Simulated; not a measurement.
C₄H₅, SMILES C=[C]C=C (connectivity only; charge and spin as stated), charge +1, multiplicity 1.

Coordinates come from a B3LYP-D3(BJ)/def2-SVP optimisation. The spin state was assumed, not searched. The isomer is the one that the SMILES or the coordinates give; other isomers of the formula were not compared. The values are those of a single conformer.

Two levels are set side by side: PBE/def2-SVPD and PBE0/def2-SVPD. Energy differences of separate SCF runs at the same geometry; the states with an electron removed or added have multiplicity 2 and 2. Differences are taken from unrounded values.

| quantity | PBE0 | PBE | PBE minus PBE0 |
|---|---|---|---|
| vertical ionisation energy (eV) | 16.84 | 16.85 | 0.01 |
| vertical electron affinity (eV) | 7.53 | 7.42 | -0.11 |
| vertical singlet–triplet gap (eV) | 2.59 | 2.74 | 0.14 |
